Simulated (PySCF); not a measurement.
Input for PySCF:
```python
from pyscf import gto, scf, mp

mol = gto.Mole()
mol.atom = '''
    C     0.00140388   -0.01899720    0.10918779
    C     0.01684836   -0.22799011    1.31038999
    C    -0.01571971    0.21271738   -1.22260886
    H     0.03012627   -0.40766541    2.34308704
    H     0.89984787    0.24626573   -1.78481618
    H    -0.94516933    0.36701923   -1.74008438
'''
mol.basis = 'def2-svpd'
mol.spin = 1
mol.verbose = 4
mol.build()

mf = scf.UHF(mol)
mf.kernel()

pt = mp.MP2(mf, frozen=3)
pt.kernel()
print('E(MP2) = %.10f' % pt.e_tot)
mf.analyze()
```

Problem. Predict the SCF-reference <S^2> from MP2/def2-SVPD run with PySCF.

Solution. 0.958

Problem. Give the MP2 correlation energy at the level MP2/def2-SVPD.

Solution. -0.3616 Eh

Problem. Predict the nuclear repulsion energy from MP2/def2-SVPD.

Solution. 53.8286 Eh

Problem. What number of basis functions does MP2/def2-SVPD give?

Solution. 84

Problem. Give the total energy at the level MP2/def2-SVPD.

Solution. -115.529587 Ha

Problem. What SCF-reference dipole moment does MP2/def2-SVPD give?

Solution. 0.16 D

These values belong to the state on which the SCF converged, which isn't shown to be the lowest.
